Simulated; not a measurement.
Values are calculated unless marked as measured or tabulated.
Pm III, 59 electrons, occupied as [Xe] 4f5.

Level of theory: Dirac Kohn-Sham, HCTH/407, spin-unpolarised, spherical densities, finite nucleus; open shells are shared between the two j in proportion to 2j + 1; Fermi nuclear charge, rms radius 4.962 fm (a radial shooting solver on a logarithmic mesh with Libxc functionals).

Energy parts (hartree):
part                       energy
total                 -10031.9362
kinetic                10844.9867
electron-nucleus      -24514.1811
Hartree                 3872.9479
exchange-correlation    -235.6897

Orbitals (lengths in bohr, moments of r in powers of bohr):
\begin{tabular}{lrrr}
orbital & occ. & eigenvalue (hartree) & <1/r> \\ \hline
1s1/2 & 2 & -1652.839 & 67.38 \\
2s1/2 & 2 & -269.3252 & 15.99 \\
2p1/2 & 2 & -255.1992 & 15.97 \\
2p3/2 & 4 & -234.6121 & 14.30 \\
3s1/2 & 2 & -59.16013 & 5.806 \\
3p1/2 & 2 & -53.08662 & 5.723 \\
3p3/2 & 4 & -48.94006 & 5.301 \\
3d3/2 & 4 & -38.36471 & 5.176 \\
3d5/2 & 6 & -37.46374 & 5.069 \\
4s1/2 & 2 & -12.16410 & 2.417 \\
4p1/2 & 2 & -9.84774 & 2.312 \\
4p3/2 & 4 & -8.94142 & 2.170 \\
4d3/2 & 4 & -5.12389 & 1.951 \\
4d5/2 & 6 & -4.96231 & 1.916 \\
5s1/2 & 2 & -2.03258 & 0.9257 \\
5p1/2 & 2 & -1.40980 & 0.8151 \\
5p3/2 & 4 & -1.28698 & 0.7660 \\
4f5/2 & 2.14286 & -0.59323 & 1.336 \\
4f7/2 & 2.85714 & -0.57532 & 1.319 \\
5d3/2 & 0 & -0.51023 & 0.5045 \\
6s1/2 & 0 & -0.50493 & 0.3534 \\
5d5/2 & 0 & -0.50035 & 0.4949 \\
\end{tabular}

The highest occupied level is 4f7/2 at -15.655 eV. The density falls to 0.001 e/bohr^3 at r = 3.55 bohr. Summed over all electrons, <r^2> = 40.95 bohr^2, which gives a Langevin (diamagnetic) susceptibility term of -32.4 x 10^-6 cm^3/mol. For comparison, the ionisation energy in NIST's Atomic Spectra Database is 22.4 eV (semi-empirical). In exact Kohn-Sham theory the highest level is minus the ionisation energy, but local and semilocal functionals leave it too shallow, through self-interaction and a potential that decays too fast; potentials with the right tail come closer.

Beside tabulated values, note that spin-unpolarised runs miss the spin-polarisation part of the exchange energy of open shells.

Run time: the calculation behind this took 0.19 s of wall time on one thread (processor not recorded).
